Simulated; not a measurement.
Reactions of CH6AlFGeO (`C[O][GeH]([F])[AlH2]`).

Isolated molecules relaxed with PBE0-D4/def2-TZVP; ΔE leaves out vibrations. CBS: MP2 limit from def2 TZ/QZ plus the TZ coupled-cluster correction, frozen cores. This one scheme is used for every species. For Ge, Se outer-core shells are correlated without core-valence functions, which leaves a few kJ/mol of doubt a bond. Scalar relativity is left out up to krypton. One conformer a species, not always the lowest.

| reaction | CCSD(T)/CBS(def2) (kJ/mol) |
| --- | --- |
| `C[O][GeH]([F])[AlH2]` + `O=C=N[SiH3]` → `C[O][GeH2][AlH2]` + `O=C=N[SiH2]F` | -66 |
| `C[O][GeH]([F])[AlH2]` + `O[SiH2][O][AlH2]` → `C[O][GeH]([OH])[F]` + `[AlH2][O][SiH2][AlH2]` | ? |
| `C[O][GeH]([F])[AlH2]` + `F[SiH](F)F` → `C[O][GeH]([F])[F]` + `F[SiH](F)[AlH2]` | 128 |
| `C[O][GeH]([F])[AlH2]` + `C=C(O)C#N` → `C=[C](O)[AlH2]` + `C[O][GeH]([F])[C]#N` | -5 |
| `C[O][GeH]([F])[AlH2]` + CH₃SH → `C[O][GeH]([F])[S]C` + `[AlH3]` | ? |
| `C[O][GeH]([F])[AlH2]` + `[SiH3][SiH2]N[SiH2]Cl` → `[F][GeH]([AlH2])[SiH3]` + `CO[SiH2]N[SiH2]Cl` | -86 |
| `C[O][GeH]([F])[AlH2]` + `CCNC` → `C[NH][GeH]([F])[O]C` + `C[CH2][AlH2]` | -46 |
| `C[O][GeH]([F])[AlH2]` + `CO[SiH2]Cl` → `C[O][GeH]([F])[O]C` + `[AlH2][SiH2]Cl` | 84 |
| `C[O][GeH]([F])[AlH2]` + `C[Si](C)(F)C#N` → `C[O][GeH]([F])[C]#N` + `C[Si](C)(F)[AlH2]` | 83 |
| `C[O][GeH]([F])[AlH2]` + `B[SeH]` → `C[O][GeH]([F])[SeH]` + `[BH2][AlH2]` | ? |

Q: Fill in the missing values. (Estimate.)

A: Computed: `C[O][GeH]([F])[AlH2]` + `O[SiH2][O][AlH2]` → `C[O][GeH]([OH])[F]` + `[AlH2][O][SiH2][AlH2]`: +99.6 kJ/mol; `C[O][GeH]([F])[AlH2]` + CH₃SH → `C[O][GeH]([F])[S]C` + `[AlH3]`: -29.1 kJ/mol; `C[O][GeH]([F])[AlH2]` + `B[SeH]` → `C[O][GeH]([F])[SeH]` + `[BH2][AlH2]`: +86.9 kJ/mol.

Largest T1 diagnostic: 0.016, for `O=C=N[SiH3]`.

Wall times of runs on species here (4 to 14 atoms): PBE0-D4/def2-TZVP relaxation (30 runs), 1.1 s to 4.6 min each on 2 to 4 threads, plus one NVIDIA H100 GPU for 6 of the runs; PBE0-D4/def2-TZVP vibrational analysis (22 runs), 6 s to 6.3 min each on 2 to 4 threads. They ran on various AMD EPYC, Arm Neoverse and Intel Xeon processors (where recorded). Some hosts and some GPUs were shared with other jobs. The program was a development build.
